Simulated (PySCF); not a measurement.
C₄H₁₂AlN₂ (SMILES C[N](C)[Al][N](C)C), doublet, at a GFN2-xTB geometry (such geometries of metal compounds can be far from the true shape) (the spin is typed, not shown lowest). Base run: DF-PBE0/pcseg-1 (PySCF).

Input for PySCF:
```python
from pyscf import gto, scf, dft

mol = gto.Mole()
mol.atom = '''
    Al   -0.77400190   -0.09563900   -0.20362177
    N    -0.24218619    1.63728664   -0.04041159
    C    -0.88518620    2.72949024   -0.74749863
    C     0.87059856    2.09110412    0.76983589
    H    -1.27488723    3.48063640   -0.05002821
    H    -0.18730929    3.23012582   -1.42984491
    H    -1.71644896    2.32762751   -1.33204292
    H     1.64875133    2.56056482    0.15527260
    H     0.54411526    2.82192820    1.51967494
    H     1.30118226    1.23093388    1.28334899
    N     0.14904019   -1.64879616    0.01590706
    C    -0.48795083   -2.89916095    0.38625844
    C     1.58498074   -1.78768221   -0.12383049
    H    -0.30737920   -3.67614803   -0.36622903
    H    -0.11576717   -3.26757525    1.35011259
    H    -1.56488558   -2.73308329    0.46880066
    H     2.05071581   -2.10344278    0.81797056
    H     1.83969778   -2.52737403   -0.89254956
    H     2.00160812   -0.82282692   -0.41446220
'''
mol.basis = 'pcseg-1'
mol.spin = 1
mol.verbose = 4
mol.build()

mf = dft.UKS(mol)
mf.xc = 'pbe0'
mf = mf.density_fit(auxbasis='def2-universal-jkfit')
mf.kernel()
mf.analyze()
```

Variants of this job, named by their change:

```
change                                       ΔE vs base (µEh)  SCF cycles  <S^2>                outcome
-------------------------------------------  ----------------  ----------  -----  ---------------------
base                                                      0.0          11  0.753              converged
conv_tol = 1e-7                                           0.0           9  0.753              converged
solver = newton; init_guess = 1e                            -           -      -  cut at the time limit
damp = 0.5; diis_start_cycle = 5                          0.0          12  0.753              converged
DIIS = EDIIS                                                -          50      -          not converged
init_guess = huckel                                       0.0          12  0.753              converged
conv_tol = 1e-4                                           0.9           6  0.753              converged
diis_space = 4                                            0.0          13  0.753              converged
init_guess = mod_huckel                                   0.0          12  0.753              converged
conv_tol_grad = 1e-3                                      0.0          11  0.753              converged
init_guess = vsap                                         0.0          15  0.753              converged
level_shift = 1.0 (with mf.max_cycle = 100)               0.0          48  0.753              converged
init_guess = 1e                                           0.0          18  0.753              converged
```

Open shells are given as the SCF converged; they aren't shown to be the lowest states, and a large step between rows can be another state.
